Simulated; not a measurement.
Species: Ra59+. Configuration: [Ar] 3d10 4s1.

Calculated with a radial shooting solver on a logarithmic mesh with Libxc functionals: non-relativistic Kohn-Sham, PBE, spin-polarised, spherical densities, point nucleus; open shells are filled with parallel spins first (spin-orbit coupling, left out, can overturn this in heavy ions); relativity is left out, which matters for an element this heavy.

Energy parts (hartree):
| part | energy |
|---|---|
| total | -20233.1469 |
| kinetic | 20231.5022 |
| electron-nucleus | -43482.7804 |
| Hartree | 3288.5165 |
| exchange-correlation | -270.3852 |

Orbitals (lengths in bohr, moments of r in powers of bohr):
\begin{tabular}{lrrr}
orbital & occ. & eigenvalue (hartree) & <r^4> \\ \hline
1s up & 1 & -3493.474 & 3.920e-07 \\
1s down & 1 & -3493.425 & 3.920e-07 \\
2s up & 1 & -703.2324 & 0.00006106 \\
2s down & 1 & -703.1994 & 0.00006106 \\
2p up & 3 & -684.1441 & 0.00003788 \\
2p down & 3 & -684.1103 & 0.00003788 \\
3s up & 1 & -260.9704 & 0.001792 \\
3s down & 1 & -260.8968 & 0.001789 \\
3p up & 3 & -252.1274 & 0.001542 \\
3p down & 3 & -252.0590 & 0.001540 \\
3d up & 5 & -236.0554 & 0.0009662 \\
3d down & 5 & -236.0027 & 0.0009646 \\
4s up & 1 & -134.5341 & 0.02151 \\
4s down & 0 & -134.2038 & 0.02140 \\
\end{tabular}

The highest occupied level is 4s up at -3660.9 eV. Spin moment in Bohr magnetons: 1. Summed over all electrons, <r^2> = 0.6662 bohr^2, which gives a Langevin (diamagnetic) susceptibility term of -0.528 x 10^-6 cm^3/mol.

Time and hardware: the calculation behind this took 0.11 s of wall time on one thread (processor not recorded).
